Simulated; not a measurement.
`BC(O)OBCl`. Charge 0, multiplicity 1.

| atom | x (Å) | y (Å) | z (Å) |
| --- | --- | --- | --- |
| B1 | -0.5440 | -1.6777 | -0.1819 |
| C2 | -0.3009 | -0.1516 | -0.1738 |
| O3 | 0.7716 | -0.8860 | -0.9203 |
| O4 | 0.2815 | 0.4891 | 0.8986 |
| B5 | 0.3554 | 1.8320 | 0.9523 |
| Cl6 | 1.1037 | 2.5654 | 2.3473 |
| H7 | -0.1323 | -2.3323 | 0.7229 |
| H8 | -1.2773 | -2.1238 | -1.0143 |
| H9 | -0.8036 | 0.5437 | -0.8464 |
| H10 | 0.6300 | -0.7834 | -1.8683 |
| H11 | -0.0841 | 2.5246 | 0.0838 |

Q: List the harmonic frequencies (cm⁻¹, unscaled) at PBE0-D4/def2-TZVP. (Estimate.)

A: the program gave: 60, 117, 157, 299, 363, 416, 474, 610, 760, 815, 856, 868, 882, 989, 1016, 1056, 1116, 1181, 1217, 1289, 1372, 1412, 2590, 2636, 2695, 3115, 3837.

Q: Is this a minimum?

A: Yes, all 27 modes are real.

Q: Give the ideal-gas thermochemistry at 298.15 K and 1 bar (rigid rotor, harmonic oscillator; point group C1, symmetry number 1).

A: Zero-point energy 192.6 kJ/mol; H(298) − E = 213.4 kJ/mol; entropy 349.7 J/(mol·K), of which translation 167.0, rotation 115.0, vibration 67.7; G(298) − E = 109.1 kJ/mol. Modes under 100 cm⁻¹ are hindered rotations or soft bends, so the harmonic entropy is rough.

Q: Rotational constants (cm⁻¹)?

A: 0.4055, 0.03716, 0.0365.

Wall times of runs on this molecule (11 atoms): PBE0-D4/def2-TZVP relaxation, 18 s; PBE0-D4/def2-TZVP vibrational analysis, 1.7 min. They ran on 4 threads (processor not recorded). The program was a development build.
